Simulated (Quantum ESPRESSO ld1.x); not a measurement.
The run below uses ld1.x (Quantum ESPRESSO 7.5).

```
 &input
    zed=93.0,
    iswitch=1,
    rel=2,
    dft='PZ',
    config='[Xe] 4f14 5d10 5f5 6s1 6p6 7p1',
    rel_dist='average',
    lsmall=.true.,
    prefix='ld1',
    max_out_wfc=37,
    file_charge='ld1.rho',
 /
```

Command: `OMP_NUM_THREADS=1 ld1.x < ld1.in > ld1.out`

Standard output:

```
     Program LD1 v.7.5 starts

     --------------------------- All-electron run ----------------------------

     dirac relativistic calculation

     atomic number is 93.00
     dft =PZ   lsd =0 sic =0 latt =0  beta=0.20 tr2=1.0E-14
     Exchange-correlation= PZ
                           (   1   1   0   0   0   0   0)
     mesh =2143 r(mesh) =  99.82319 a.u. xmin = -8.00 dx = 0.00800
     1 Ry =  13.60569312 eV, c = 137.03599908

     n l j   nl                  e(Ry)          e(Ha)          e(eV)
     Spin orbit split results
     1 0 0.5 1S 1( 2.00)     -8736.6466     -4368.3233   -118868.1324
     2 0 0.5 2S 1( 2.00)     -1639.4156      -819.7078    -22305.3853
     2 1 0.5 2P 1( 2.00)     -1581.4094      -790.7047    -21516.1707
     2 1 1.5 2P 1( 4.00)     -1284.6159      -642.3080    -17478.0900
     3 0 0.5 3S 1( 2.00)      -416.1573      -208.0786     -5662.1081
     3 1 0.5 3P 1( 2.00)      -389.8167      -194.9083     -5303.7262
     3 1 1.5 3P 1( 4.00)      -321.2399      -160.6200     -4370.6919
     4 0 0.5 4S 1( 2.00)      -107.5646       -53.7823     -1463.4908
     4 1 0.5 4P 1( 2.00)       -95.6766       -47.8383     -1301.7470
     4 1 1.5 4P 1( 4.00)       -77.6812       -38.8406     -1056.9063
     3 2 1.5 3D 1( 4.00)      -279.7202      -139.8601     -3805.7868
     3 2 2.5 3D 1( 6.00)      -265.8884      -132.9442     -3617.5965
     5 0 0.5 5S 1( 2.00)       -24.9863       -12.4931      -339.9558
     5 1 0.5 5P 1( 2.00)       -20.3280       -10.1640      -276.5772
     5 1 1.5 5P 1( 4.00)       -15.9874        -7.9937      -217.5197
     4 2 1.5 4D 1( 4.00)       -58.8060       -29.4030      -800.0968
     4 2 2.5 4D 1( 6.00)       -55.5090       -27.7545      -755.2386
     4 3 2.5 4F 1( 6.00)       -30.6616       -15.3308      -417.1727
     4 3 3.5 4F 1( 8.00)       -29.7943       -14.8971      -405.3716
     5 2 1.5 5D 1( 4.00)        -9.1899        -4.5949      -125.0346
     5 2 2.5 5D 1( 6.00)        -8.5469        -4.2735      -116.2866
     5 3 2.5 5F 1( 2.14)        -1.5249        -0.7625       -20.7478
     5 3 3.5 5F 1( 2.86)        -1.4531        -0.7265       -19.7698
     6 0 0.5 6S 1( 1.00)        -4.8616        -2.4308       -66.1453
     6 1 0.5 6P 1( 2.00)        -3.5015        -1.7507       -47.6398
     6 1 1.5 6P 1( 4.00)        -2.7769        -1.3885       -37.7817
     7 1 0.5 7P 1( 0.33)        -0.9498        -0.4749       -12.9222
     7 1 1.5 7P 1( 0.67)        -0.8374        -0.4187       -11.3939
     Averaged results
     1 0     1S 1( 2.00)     -8736.6466     -4368.3233   -118868.1324
     2 0     2S 1( 2.00)     -1639.4156      -819.7078    -22305.3853
     2 1     2P 1( 6.00)     -1383.5471      -691.7735    -18824.1169
     3 0     3S 1( 2.00)      -416.1573      -208.0786     -5662.1081
     3 1     3P 1( 6.00)      -344.0988      -172.0494     -4681.7033
     4 0     4S 1( 2.00)      -107.5646       -53.7823     -1463.4908
     4 1     4P 1( 6.00)       -83.6797       -41.8398     -1138.5199
     3 2     3D 1(10.00)      -271.4211      -135.7106     -3692.8726
     5 0     5S 1( 2.00)       -24.9863       -12.4931      -339.9558
     5 1     5P 1( 6.00)       -17.4343        -8.7171      -237.2055
     4 2     4D 1(10.00)       -56.8278       -28.4139      -773.1819
     4 3     4F 1(14.00)       -30.1660       -15.0830      -410.4292
     5 2     5D 1(10.00)        -8.8041        -4.4020      -119.7858
     5 3     5F 1( 5.00)        -1.4839        -0.7419       -20.1889
     6 0     6S 1( 1.00)        -4.8616        -2.4308       -66.1453
     6 1     6P 1( 6.00)        -3.0184        -1.5092       -41.0678
     7 1     7P 1( 1.00)        -0.8749        -0.4374       -11.9033

     final scf error:  5.0E-15 reached in  30 iterations

     Etot =  -57724.860838 Ry,  -28862.430419 Ha, -785386.742129 eV

     Ekin =   71257.280672 Ry,   35628.640336 Ha,  969504.693603 eV
     Encl = -149424.745709 Ry,  -74712.372855 Ha,-2033027.235099 eV
     Eh   =   21389.381315 Ry,   10694.690658 Ha,  291017.358266 eV
     Exc  =    -946.777116 Ry,    -473.388558 Ha,  -12881.558899 eV

     normalization and overlap integrals

     s(1S/1S) =  1.000000  <r> =   0.0134  <r2> =    0.0003  r(max) =   0.0079
     s(1S/2S) = -0.000000
     s(1S/3S) = -0.000000
     s(1S/4S) =  0.000000
     s(1S/5S) =  0.000000
     s(1S/6S) =  0.000000
     s(2S/2S) =  1.000000  <r> =   0.0556  <r2> =    0.0037  r(max) =   0.0476
     s(2S/3S) =  0.000000
     s(2S/4S) = -0.000000
     s(2S/5S) =  0.000000
     s(2S/6S) =  0.000000
     s(2P/2P) =  1.000000  <r> =   0.0449  <r2> =    0.0026  r(max) =   0.0346
     s(2P/3P) =  0.000000
     s(2P/4P) =  0.000000
     s(2P/5P) =  0.000000
     s(2P/6P) =  0.000000
     s(2P/7P) =  0.000000
     s(2P/2P) =  1.000000  <r> =   0.0553  <r2> =    0.0037  r(max) =   0.0429
     s(2P/3P) =  0.000000
     s(2P/4P) =  0.000000
     s(2P/5P) =  0.000000
     s(2P/6P) =  0.000000
     s(2P/7P) =  0.000000
     s(3S/3S) =  1.000000  <r> =   0.1448  <r2> =    0.0242  r(max) =   0.1347
     s(3S/4S) =  0.000000
     s(3S/5S) =  0.000000
     s(3S/6S) =  0.000000
     s(3P/3P) =  1.000000  <r> =   0.1360  <r2> =    0.0217  r(max) =   0.1254
     s(3P/4P) =  0.000000
     s(3P/5P) =  0.000000
     s(3P/6P) =  0.000000
     s(3P/7P) =  0.000000
     s(3P/3P) =  1.000000  <r> =   0.1546  <r2> =    0.0278  r(max) =   0.1425
     s(3P/4P) =  0.000000
     s(3P/5P) =  0.000000
     s(3P/6P) =  0.000000
     s(3P/7P) =  0.000000
     s(4S/4S) =  1.000000  <r> =   0.3145  <r2> =    0.1118  r(max) =   0.2998
     s(4S/5S) =  0.000000
     s(4S/6S) =  0.000000
     s(4P/4P) =  1.000000  <r> =   0.3127  <r2> =    0.1114  r(max) =   0.2951
     s(4P/5P) =  0.000000
     s(4P/6P) =  0.000000
     s(4P/7P) =  0.000000
     s(4P/4P) =  1.000000  <r> =   0.3496  <r2> =    0.1389  r(max) =   0.3300
     s(4P/5P) =  0.000000
     s(4P/6P) =  0.000000
     s(4P/7P) =  0.000000
     s(3D/3D) =  1.000000  <r> =   0.1332  <r2> =    0.0208  r(max) =   0.1103
     s(3D/4D) =  0.000000
     s(3D/5D) =  0.000000
     s(3D/3D) =  1.000000  <r> =   0.1387  <r2> =    0.0224  r(max) =   0.1148
     s(3D/4D) =  0.000000
     s(3D/5D) = -0.000000
     s(5S/5S) =  1.000000  <r> =   0.6531  <r2> =    0.4771  r(max) =   0.6209
     s(5S/6S) =  0.000000
     s(5P/5P) =  1.000000  <r> =   0.6787  <r2> =    0.5175  r(max) =   0.6360
     s(5P/6P) =  0.000000
     s(5P/7P) =  0.000000
     s(5P/5P) =  1.000000  <r> =   0.7587  <r2> =    0.6464  r(max) =   0.7113
     s(5P/6P) =  0.000000
     s(5P/7P) =  0.000000
     s(4D/4D) =  1.000000  <r> =   0.3458  <r2> =    0.1378  r(max) =   0.3171
     s(4D/5D) =  0.000000
     s(4D/4D) =  1.000000  <r> =   0.3568  <r2> =    0.1465  r(max) =   0.3274
     s(4D/5D) = -0.000000
     s(4F/4F) =  1.000000  <r> =   0.3449  <r2> =    0.1392  r(max) =   0.2790
     s(4F/5F) =  0.000000
     s(4F/4F) =  1.000000  <r> =   0.3503  <r2> =    0.1435  r(max) =   0.2835
     s(4F/5F) = -0.000000
     s(5D/5D) =  1.000000  <r> =   0.8479  <r2> =    0.8169  r(max) =   0.7644
     s(5D/5D) =  1.000000  <r> =   0.8763  <r2> =    0.8725  r(max) =   0.7893
     s(5F/5F) =  1.000000  <r> =   1.3579  <r2> =    2.2494  r(max) =   1.0196
     s(5F/5F) =  1.000000  <r> =   1.3948  <r2> =    2.3788  r(max) =   1.0360
     s(6S/6S) =  1.000000  <r> =   1.4362  <r2> =    2.3019  r(max) =   1.3171
     s(6P/6P) =  1.000000  <r> =   1.5977  <r2> =    2.8634  r(max) =   1.4382
     s(6P/7P) =  0.000000
     s(6P/6P) =  1.000000  <r> =   1.8236  <r2> =    3.7301  r(max) =   1.6346
     s(6P/7P) = -0.000000
     s(7P/7P) =  1.000000  <r> =   3.9516  <r2> =   17.3680  r(max) =   3.6089
     s(7P/7P) =  1.000000  <r> =   4.3908  <r2> =   21.3943  r(max) =   4.0690

     ------------------------ End of All-electron run ------------------------
```

Run on one thread of a shared host, so times are rough (Intel(R) Xeon(R) Processor @ 2.60GHz): 0.86 s of CPU time, 0.91 s wall, 30 iterations on 2143 mesh points.
